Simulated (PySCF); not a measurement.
This PySCF input asks for the NMR shieldings of `O[Si@@]1(N[SiH3])C=CC1`, C3H9NOSi2; the geometry comes from GFN2-xTB.

```python
import basis_set_exchange as bse
import numpy as np
from pyscf import gto, dft
from pyscf.prop import nmr

atoms = """
O    -0.651653   -2.165126    1.105343
Si   -0.337440   -0.784511    0.289280
N     1.380856   -0.773901    0.219683
Si    2.443222    0.503542   -0.264024
C    -1.363192   -0.305625   -1.228457
C    -1.862089    0.787993   -0.650620
C    -1.266853    0.842376    0.731159
H    -1.557810   -2.421568    1.251761
H     1.806404   -1.601525    0.602817
H     3.594942   -0.130412   -0.910340
H     1.696723    1.359163   -1.182195
H     2.891452    1.279431    0.901068
H    -1.561117   -0.649130   -2.231684
H    -2.550495    1.515862   -1.052917
H    -0.653946    1.728991    0.885385
H    -2.016603    0.823383    1.522332
"""
names = dict.fromkeys(["O", "Si", "N", "C", "H"], "pcSseg-1")
basis = {el: gto.basis.parse(bse.get_basis(n, elements=[el], fmt="nwchem")) for el, n in names.items()}
mol = gto.M(atom=atoms, basis=basis, charge=0, verbose=0)
mf = dft.RKS(mol, xc="PBE0")
mf.grids.level = 2
mf.grids.alignment = dft.numint.BLKSIZE   # the property module wants whole blocks of grid points
mf.conv_tol = 1e-9
mf.kernel()

calc = nmr.RKS(mf)   # GIAO
C = mf.mo_coeff
Co = C[:, mf.mo_occ > 0]
resp = mf.gen_response(singlet=True, hermi=2)
def vind(x):   # induced exchange potential for any number of trial vectors
    d = np.einsum("pi,xij,qj->xpq", C, 2 * x.reshape(-1, C.shape[1], Co.shape[1]), Co, optimize=True)
    return np.einsum("xpq,pi,qj->xij", resp(d - d.transpose(0, 2, 1)), C, Co, optimize=True).ravel()
mo1, _ = nmr.rhf.solve_mo1(calc, with_cphf=vind)
sigma = calc.kernel(mo1)
for i, s in enumerate(sigma):   # ppm
    print("%2d %-2s %9.2f" % (i, mol.atom_pure_symbol(i), np.trace(s) / 3))
```

Problem. Give the expected output.

Solution. 
```
 0 O     289.19
 1 Si    367.37
 2 N     253.99
 3 Si    409.92
 4 C      36.47
 5 C      24.60
 6 C     148.53
 7 H      29.98
 8 H      31.46
 9 H      26.99
10 H      27.17
11 H      26.93
12 H      25.81
13 H      24.09
14 H      29.48
15 H      29.55
```

These numbers come from an equivalent density-fitted implementation of the same equations, which agrees with the script to about 0.01 ppm for H and up to a few tenths of a ppm for heavy atoms, so last digits may differ.

Problem. Turn these shieldings into chemical shifts. Scale: H2O for ¹⁷O (336.08 ppm); ²⁹Si (349.16 ppm) and ¹³C (186.93 ppm) and ¹H (31.72 ppm) vs TMS; ¹⁵N (267.73 ppm) against NH3 (reference shieldings calculated alike).

Solution. Averaging equivalent atoms: O 0: 46.9; Si 1: -18.2; Si 3: -60.8; N 2: 13.7; C 5: 162.3; C 4: 150.5; C 6: 38.4; H 13: 7.63; H 12: 5.91; H 9/10/11: 4.69; H 14: 2.24; H 15: 2.17; H 7: 1.73; H 8: 0.26 ppm. Experimental scales use liquid or dissolved standards, which lie at an offset from isolated NH3 (liquid NH3: subtract about 20 ppm) and H2O (liquid H2O: subtract about 36 ppm).

Size and cost of the density-fitted run: 178 basis functions, 50 s wall time on 1 thread of an Arm Neoverse N1, shared host; peak memory 0.82 GiB.
